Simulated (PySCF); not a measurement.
Several molecules and their computed UV-vis stick spectra, shuffled. Level of theory: TDDFT CAM-B3LYP/def2-SVPD, vertical, gas phase, core orbitals frozen in the response in PySCF 2.14.0, density-fitted response routines. Geometries: PBE0-D3(BJ)/def2-SVP; one conformer of each isolated species. Triplets are in the Tamm–Dancoff approximation. Atoms past krypton carry core potentials; spin–orbit coupling is left out.

A. `C#CC1=CN=CS1`
B. `NC(=O)C1[SiH2]C[SiH2]1`
C. `CB(C)CCBr`
D. `[H][Si]([H])(CC)CC`
E. `[Cl][Nb]([Cl])([Cl])([Cl])[Cl]`

Lowest singlet levels (six at most, fewer where fewer were computed) with oscillator strengths:

1. 161 nm (f 0.009); 157 nm (f 0.011); 150 nm (f 0.002); 149 nm (f 0.002); 145 nm (f 0.046); 143 nm (f 0.000); T1 7.53 eV
2. 251 nm (f 0.241); 243 nm (f 0.000); 226 nm (f 0.000); 215 nm (f 0.000); 214 nm (f 0.032); 200 nm (f 0.000)
3. 202 nm (f 0.000); 201 nm (f 0.002); 196 nm (f 0.000); 188 nm (f 0.000); 169 nm (f 0.047); 168 nm (f 0.048); T1 5.54 eV
4. 351 nm (f 0.000); 343 nm (f 0.015 summed over 2 states); 327 nm (f 0.000); 318 nm (f 0.000 summed over 2 states); 317 nm (f 0.032 summed over 2 states); 299 nm (f 0.000) [of 10 roots; the last level is left out, as the window may have cut its degenerate partner]; T1 3.18 eV
5. 209 nm (f 0.000); 188 nm (f 0.001); 178 nm (f 0.021); 174 nm (f 0.008); 170 nm (f 0.078); 169 nm (f 0.033); T1 5.54 eV

Question: Which spectrum belongs to which structure?

Answer: 1 = D, 2 = A, 3 = C, 4 = E, 5 = B.
- A: S1 at 4.94 eV, HOMO→LUMO (91%); Löwdin shares by element: HOMO carbon 71% or more (atoms not listed hold the other 29%); LUMO carbon 46% or more, sulfur 19% (atoms not listed hold the other 35%); HOMO -8.26 and LUMO -0.58 eV; point group Cs, 4 of its 6 listed states under f = 0.0005.
- B: S1 at 5.93 eV, HOMO→LUMO+2 (57%), HOMO→LUMO+4 (27%), HOMO→LUMO+8 (9%); Löwdin shares by element: HOMO oxygen 68%, carbon 20% or more, nitrogen 6%; LUMO silicon 29%, carbon 20% or more (atoms not listed hold the other 52%); HOMO -9.00 and LUMO 0.75 eV.
- C: S1 at 6.15 eV, HOMO-1→LUMO+2 (56%), HOMO-1→LUMO (33%); Löwdin shares by element: HOMO bromine 76%, carbon 15% or more; LUMO (one of a set within 0.03 eV) boron 33%, bromine 20%, carbon 12% or more (atoms not listed hold the other 35%); HOMO -9.05 and LUMO 0.57 eV; point group Cs, 3 of its 6 listed states under f = 0.0005.
- D: S1 at 7.72 eV, HOMO→LUMO (88%); Löwdin shares by element: HOMO carbon 50% or more, silicon 20% (atoms not listed hold the other 30%); LUMO silicon 28%, carbon 25% or more (atoms not listed hold the other 47%); HOMO -9.44 and LUMO 1.31 eV.
- E: S1 at 3.53 eV, HOMO→LUMO/LUMO+1 (61%), HOMO-1→LUMO/LUMO+1 (38%); for S1 the Löwdin share of niobium is at most 3% in HOMO and 69% in LUMO (ligand-to-metal charge transfer by this measure); HOMO -10.57 and LUMO -3.53 eV; point group D3h, 5 of its 9 listed states under f = 0.0005.

A slash joins orbitals within 0.01 eV of each other, whose weights are summed (≥ marks a lower bound).

Timing: 5 timed runs behind this (TDDFT CAM-B3LYP/def2-SVPD; inputs of 6 to 17 atoms) took 41 s to 3.5 min of wall time each (median 67 s), on one thread of AMD EPYC 9R45 or Arm Neoverse V1 (where recorded). Some hosts were shared with other jobs.
